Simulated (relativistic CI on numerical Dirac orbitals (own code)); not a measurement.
Electric-dipole lines of At59+

Calculated at this level of theory: Dirac-Coulomb-Breit CI, KLI orbitals optimised for each configuration, model QED (radiative potential, 1s self-energy scaled to tabulated hydrogen-like ionisation energies), unscaled Slater integrals (own radial code, finite nucleus).

Configuration list (outside the closed core [Ne]): 3s2.3p6.3d8, 3s2.3p5.3d9, 3s2.3p4.3d10, 3s.3p6.3d9, 3p6.3d10, 3s.3p5.3d10, 3s2.3p6.3d7.4s, 3s2.3p6.3d7.4p, 3s2.3p4.3d9.4s, 3s2.3p6.3d7.4d, 3s2.3p4.3d9.4p, 3s2.3p5.3d8.4s, 3s2.3p6.3d7.4f, 3s2.3p4.3d9.4d, 3s2.3p5.3d8.4p, 3s.3p5.3d9.4s, 3s.3p5.3d9.4p, 3s2.3p6.3d6.4s2, 3s2.3p5.3d8.4d, 3s2.3p6.3d6.4s.4p, 3s.3p5.3d9.4d, 3s.3p6.3d8.4s, 3s2.3p5.3d8.4f, 3p6.3d9.4s, 3s2.3p6.3d7.5s, 3s2.3p6.3d6.4p2, 3s2.3p6.3d6.4s.4d, 3s.3p6.3d8.4p, 3s2.3p6.3d7.5p, 3p6.3d9.4p, 3s2.3p5.3d7.4s2, 3s2.3p6.3d6.4p.4d, 3s2.3p6.3d7.5d, 3s2.3p6.3d7.5f, 3p6.3d9.4d, 3s2.3p5.3d7.4s.4p. Levels of other configurations are missing.

```csv
λ vac (Å),Lower,Upper,A (s⁻¹),E lower (Ry),E upper (Ry)
3.9380,3s2.3p6.3d8 3F_4 [1],3s2.3p6.3d7.4f 3G°_5 [399],2.47e+14,0.000,231.406
3.9478,3s2.3p6.3d8 3F_4 [1],3s2.3p6.3d7.4f 3F°_4 [390],1.18e+14,0.000,230.829
3.9508,3s2.3p6.3d8 3F_4 [1],3s2.3p6.3d7.4f 3G°_5 [389],1.07e+14,0.000,230.656
3.9566,3s2.3p6.3d8 3F_4 [1],3s2.3p6.3d7.4f 3F°_4 [382],1.30e+14,0.000,230.316
3.9578,3s2.3p6.3d8 1D_2 [2],3s2.3p6.3d7.4f 1D°_2 [394],1.32e+14,0.812,231.060
3.9658,3s2.3p6.3d8 1D_2 [2],3s2.3p6.3d7.4f 3D°_2 [387],8.61e+13,0.812,230.592
3.9697,3s2.3p6.3d8 3F_4 [1],3s2.3p6.3d7.4f 3F°_3 [376],4.02e+13,0.000,229.555
3.9711,3s2.3p6.3d8 1D_2 [2],3s2.3p6.3d7.4f 3P°_1 [381],2.08e+14,0.812,230.285
3.9770,3s2.3p6.3d8 3F_4 [1],3s2.3p6.3d7.4f 3F°_3 [372],7.49e+13,0.000,229.137
4.2406,3s2.3p6.3d8 3F_4 [1],3s2.3p5.3d8.4s 3F°_4 [181],2.83e+13,0.000,214.892
4.2498,3s2.3p6.3d8 1G_4 [6],3s2.3p5.3d8.4s 1H°_5 [301],4.11e+13,10.740,225.166
4.2739,3s2.3p6.3d8 3F_4 [1],3s2.3p5.3d8.4s 3G°_5 [170],4.13e+13,0.000,213.218
4.5918,3s2.3p6.3d8 3F_4 [1],3s2.3p6.3d7.4p 3F°_4 [96],2.41e+13,0.000,198.457
4.7327,3s2.3p6.3d8 3F_4 [1],3s2.3p6.3d7.4p 3G°_5 [76],1.75e+13,0.000,192.549
11.520,3s2.3p6.3d8 1G_4 [6],3s2.3p5.3d9 3F°_3 [21],1.15e+13,10.740,89.842
13.239,3s2.3p5.3d9 3F°_4 [10],3s.3p6.3d9 3D_3 [24],9.40e+12,41.753,110.586
20.692,3s2.3p6.3d8 3F_4 [1],3s2.3p5.3d9 3D°_3 [12],3.30e+12,0.000,44.039
21.365,3s2.3p6.3d8 1G_4 [6],3s2.3p5.3d9 3F°_3 [17],1.94e+12,10.740,53.393
31.070,3s2.3p6.3d7.4p 3G°_5 [40],3s2.3p6.3d7.4d 3H_6 [154],2.00e+12,181.644,210.974
35.783,3s2.3p6.3d7.4s 5F_5 [32],3s2.3p6.3d7.4p 5G°_6 [93],1.42e+12,172.582,198.049
```

Terms are leading LS components. Brackets give the number of a level in order of energy, since labels repeat. The list gives strong lines, with weight on those to low levels, without lines whose two gauges differ by over a factor of 2.5, among the lowest 400 of 7585 levels, so that lines to higher ones, which can be the strongest, are missing. Levels whose partners in the same complex of configurations lie outside the list can be far off, and so can their lines. Rates are taken at the computed energies, electric ones in the length gauge.

At this charge energies of transitions that change n are usually good to better than 1 %, and those within a shell (Δn = 0) to a few per cent.

LS names give the leading component of a level, which can be under half, so a name can repeat, a term be missing and a line seem to break the LS rules.

Time and hardware: the run behind this took 12 s of wall time on one thread (processor not recorded).
